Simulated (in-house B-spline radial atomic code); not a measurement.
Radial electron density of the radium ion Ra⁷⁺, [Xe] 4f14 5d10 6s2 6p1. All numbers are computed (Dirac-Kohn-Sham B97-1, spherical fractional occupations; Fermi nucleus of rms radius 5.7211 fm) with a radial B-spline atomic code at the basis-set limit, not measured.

Caution: exact exchange at fractional occupations of open shells leaves self-interaction of up to several eV.

Columns: r (bohr), 4πr²n(r) (electrons per bohr), bar.

```
0.000352    3.984 #
0.000437    5.522 #
0.000544    7.637 ##
0.000677    10.49 ###
0.000842    14.29 ####
 0.00105    19.37 #####
  0.0013    25.77 #######
 0.00162    34.18 #########
 0.00202    44.71 ############
 0.00251    57.25 ###############
 0.00312    71.79 ###################
 0.00388    87.76 #######################
 0.00482    103.8 ###########################
   0.006    118.4 ###############################
 0.00746    128.9 ##################################
 0.00928    133.3 ###################################
  0.0115    131.1 ##################################
  0.0144    123.9 ################################
  0.0179    117.9 ###############################
  0.0222    119.7 ###############################
  0.0276    133.5 ###################################
  0.0344    154.4 ########################################
  0.0428    167.9 ############################################
  0.0532    162.1 ##########################################
  0.0662    143.2 ######################################
  0.0823    135.3 ###################################
   0.102    149.7 #######################################
   0.127    161.5 ##########################################
   0.158    139.4 #####################################
   0.197    103.4 ###########################
   0.245     99.3 ##########################
   0.305    113.2 ##############################
   0.379    98.87 ##########################
   0.472    61.69 ################
   0.587    38.97 ##########
    0.73    32.93 #########
   0.908    25.95 #######
    1.13    15.65 ####
     1.4    8.024 ##
    1.75    3.613 #
    2.17    1.337 
     2.7   0.3154 
    3.36  0.04002 
    4.18 0.002314 
     5.2 5.131e-05 
    6.47 3.472e-07
```

On this grid the curve has 4 maxima, near 0.00928, 0.0428, 0.127, 0.305 bohr.

The 6p3/2 radial function P(r) = rR(r), positive near the nucleus, with its small component Q(r) (sign convention: Q ≈ (P' + κP/r)/2c):

| r (bohr) | P | Q |
| --- | --- | --- |
| 0.00105 | 0.001223 | -0.0002029 |
| 0.00162 | 0.00271 | -0.00045 |
| 0.00251 | 0.005965 | -0.0009933 |
| 0.00388 | 0.01279 | -0.002141 |
| 0.006 | 0.0265 | -0.004476 |
| 0.00928 | 0.052 | -0.008925 |
| 0.0144 | 0.09371 | -0.01659 |
| 0.0222 | 0.1442 | -0.02717 |
| 0.0344 | 0.168 | -0.03685 |
| 0.0532 | 0.08998 | -0.035 |
| 0.0823 | -0.1154 | -0.01217 |
| 0.127 | -0.2293 | 0.01723 |
| 0.197 | 0.06007 | 0.01633 |
| 0.305 | 0.3286 | -0.009975 |
| 0.472 | -0.1474 | -0.009974 |
| 0.73 | -0.4788 | 0.007731 |
| 1.13 | 0.3039 | 0.005557 |
| 1.75 | 0.899 | -0.003817 |
| 2.7 | 0.4505 | -0.003141 |
| 4.18 | 0.04964 | -0.0003963 |

Cost: the calculation behind this took 2.9 s of wall time on one thread (processor not recorded).
